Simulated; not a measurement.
Species: the bohrium ion Bh2+. Configuration: [Rn] 5f14 6d4 7s1.

All-electron calculation, Dirac Kohn-Sham, PBEsol, spin-unpolarised, spherical densities, finite nucleus; open shells fill j = l - 1/2 first; Fermi nuclear charge, rms radius 5.97 fm (estimated from 0.836 A^(1/3) + 0.57 fm). Program: a radial shooting solver on a logarithmic mesh with Libxc functionals.

Energy parts (hartree):
| part | energy |
|---|---|
| total | -41782.3116 |
| kinetic | 56839.0110 |
| electron-nucleus | -113065.4408 |
| Hartree | 15074.7012 |
| exchange-correlation | -630.5830 |

Orbitals (lengths in bohr, moments of r in powers of bohr; r(90%) holds 90 % of the orbital's charge):
orbital,occ.,eigenvalue (hartree),<1/r>,<r^4>,r(90%),small-component weight
1s1/2,2,-6218.462,166.1,8.345e-08,0.0202,1.83e-01
2s1/2,2,-1236.279,43.77,0.00001034,0.0706,4.47e-02
2p1/2,2,-1201.837,44.10,5.531e-06,0.0600,4.52e-02
2p3/2,4,-893.6552,27.21,0.00001446,0.0767,3.52e-02
3s1/2,2,-327.1261,15.53,0.0003697,0.172,1.56e-02
3p1/2,2,-310.5458,15.52,0.0003017,0.164,1.57e-02
3p3/2,4,-236.8263,11.02,0.0006035,0.195,1.27e-02
3d3/2,4,-210.7832,10.92,0.0003670,0.173,1.26e-02
3d5/2,6,-197.4714,10.19,0.0004402,0.181,1.20e-02
4s1/2,2,-91.18188,6.636,0.007029,0.357,6.00e-03
4p1/2,2,-83.21299,6.548,0.006847,0.355,5.92e-03
4p3/2,4,-62.60328,5.013,0.01251,0.412,4.78e-03
4d3/2,4,-50.12355,4.845,0.01208,0.411,4.56e-03
4d5/2,6,-46.63812,4.584,0.01405,0.426,4.31e-03
4f5/2,6,-30.20915,4.362,0.01204,0.412,3.97e-03
4f7/2,8,-29.20432,4.264,0.01292,0.419,3.86e-03
5s1/2,2,-22.82827,3.050,0.1066,0.700,2.20e-03
5p1/2,2,-19.37045,2.943,0.1189,0.721,2.09e-03
5p3/2,4,-13.69346,2.346,0.2192,0.840,1.64e-03
5d3/2,4,-8.64579,2.135,0.3091,0.917,1.40e-03
5d5/2,6,-7.82365,2.027,0.3655,0.957,1.31e-03
6s1/2,2,-4.20683,1.306,2.197,1.49,5.88e-04
6p1/2,2,-3.06479,1.188,3.168,1.64,4.97e-04
6p3/2,4,-2.04442,0.9316,7.100,2.01,3.34e-04
5f5/2,6,-2.04310,1.596,1.146,1.26,8.56e-04
5f7/2,8,-1.89288,1.551,1.292,1.30,8.18e-04
7s1/2,1,-0.82610,0.4915,80.93,3.70,9.70e-05
6d3/2,4,-0.81909,0.6663,29.68,2.88,1.70e-04
6d5/2,0,-0.74717,0.6228,38.02,3.07,1.48e-04
7p1/2,0,-0.58757,0.4143,158.7,4.39,6.94e-05
7p3/2,0,-0.46561,0.3422,320.6,5.23,5.04e-05

The highest occupied level is 6d3/2 at -22.289 eV. For comparison, the ionisation energy in NIST's Atomic Spectra Database is 26.7 eV (semi-empirical). In exact Kohn-Sham theory the highest level is minus the ionisation energy, but local and semilocal functionals leave it too shallow, through self-interaction and a potential that decays too fast; potentials with the right tail come closer. The density falls to 0.001 e/bohr^3 at r = 4.01 bohr. Summed over all electrons, <r^2> = 60.72 bohr^2, which gives a Langevin (diamagnetic) susceptibility term of -48.1 x 10^-6 cm^3/mol. The electron density at the nucleus is 2.241e+07 e/bohr^3.

Beside tabulated values, note that spin-unpolarised runs miss the spin-polarisation part of the exchange energy of open shells.

Timing: the calculation behind this took 0.29 s on one thread (processor not recorded).
